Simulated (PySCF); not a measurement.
## A single-point calculation

Ra(NCS)2 (singlet). PySCF 2.14.0, RKS PBE0, Ra CRENBL with ECP78, N def2-SVP, C def2-SVP, S def2-SVP; non-relativistic Hamiltonian with scalar-relativistic core potentials where named; density fitting; no spin-orbit coupling. Purpose: singlet excitations, Tamm-Dancoff PBE0.

```python
mol = gto.M(atom='''
Ra     0.00000    -0.00000    -0.00000
N     -0.00000    -0.00000     2.63060
C     -0.00000    -0.00000     3.82987
S      0.00000    -0.00000     5.43608
N      0.00000     0.00000    -2.63060
C      0.00000     0.00000    -3.82987
S     -0.00000     0.00000    -5.43608''',
    basis={'Ra': 'CRENBL', 'N': 'def2-SVP', 'C': 'def2-SVP', 'S': 'def2-SVP'},
    ecp={'Ra': 'CRENBL'},
    charge=0, spin=0)
mf = dft.RKS(mol, xc='PBE0')
mf.grids.atom_grid = (50, 194)
mf = mf.density_fit()  # fitting sets: Ra AutoAux, N def2-universal-JKFIT, C def2-universal-JKFIT, S def2-universal-JKFIT
mf.conv_tol = 1e-08; mf.max_cycle = 55
mf.kernel(dm0)  # dm0: converged density of the relaxed state
td = mf.TDA(); td.nstates = 8; td.kernel()
```

Run from Python with OMP_NUM_THREADS=4; the lines above give its settings. Where DIIS fails, smearing, a level shift and second-order steps follow.
It took 15 s on 4 threads of Intel(R) Xeon(R) 6975P-C (Granite Rapids) (shared host), from an already converged density.

Task: Where do the frontier levels lie, over both spins?

Result: HOMO -5.99 eV, LUMO -2.61 eV. 

Task: What are the Mulliken charges and spins?

Result: 
```json
{"atom": "Ra1", "charge (e)": "1.402", "spin (e)": "0.000"}
{"atom": "N2", "charge (e)": "-0.429", "spin (e)": "0.000"}
{"atom": "C3", "charge (e)": "-0.013", "spin (e)": "0.000"}
{"atom": "S4", "charge (e)": "-0.259", "spin (e)": "0.000"}
{"atom": "N5", "charge (e)": "-0.429", "spin (e)": "0.000"}
{"atom": "C6", "charge (e)": "-0.013", "spin (e)": "0.000"}
{"atom": "S7", "charge (e)": "-0.259", "spin (e)": "0.000"}
```

Task: Which singlet excitations follow (Tamm-Dancoff, 8 states)?

Result: 
| state | eV | oscillator strength |
| --- | --- | --- |
| 1 | 2.62 | 0.0045 |
| 2 | 2.62 | 0.0045 |
| 3 | 2.70 | 0.0000 |
| 4 | 2.70 | 0.0000 |
| 5 | 4.01 | 0.0000 |
| 6 | 4.01 | 0.0000 |
| 7 | 4.02 | 0.0037 |
| 8 | 4.02 | 0.0037 |
Functionals without range separation put charge-transfer states too low; the basis has no diffuse functions.

The geometry was relaxed with B3LYP (Ra CRENBL with ECP78, N def2-SVP, C def2-SVP, S def2-SVP).
